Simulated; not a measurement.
PBE against PBE0 for GaCl2, multiplicity 2. Each level is taken at its own relaxed geometries (where no basis is named, def2-TZVP; DFT functionals carry a dispersion term only where D3 is named).

The structure compared is the lowest at PBE0 among those that both levels reach and that pass the checks made (modes over 15 cm⁻¹, clear bonding, no singlet with degenerate open orbitals and, where defined, T1 under 0.022 for singlets or 0.03 for open shells and <S²> within 0.1 of the pure value). Its geometry at PBE0:

```xyz
3

Ga     0.4638    -0.0324     0.5641
Cl     1.1932     0.3344    -1.4355
Cl    -1.6569    -0.3020     0.8714
```
Charge 0, spin multiplicity 2.

```csv
quantity,PBE,PBE0,PBE − PBE0
mean Cl–Ga bond (Å),2.186,2.160,+0.026
highest mode (cm⁻¹),396,420,-24
harmonic zero-point energy (kcal/mol),1.21,1.30,-0.09
```

The ab initio and DFT runs are unrestricted. Only some starts were tried; other isomers or loose complexes may lie lower. Modes are matched by rank, not by symmetry. 

PBE0 is itself an approximate functional, so these are differences between two approximations. Differences are taken before rounding.
Like structures have the same bonds, angles within 12° and torsions within 30°; open shells and d-metal species must also agree within 0.045 Å and 12 % in the top mode, and such a diatomic may not be both longer by over 0.015 Å and stiffer by over 3 % at one level, to screen out the grossest mismatches of electronic state.
Bonds are judged by distance (1.2 times the sum of covalent radii, 1.32 for bridging hydrogen, 1.5 where pieces are held stiffly; atoms across a flat four-ring of two O, N, S or halogen bridges, and doubly bridged s-block atoms, are not joined).
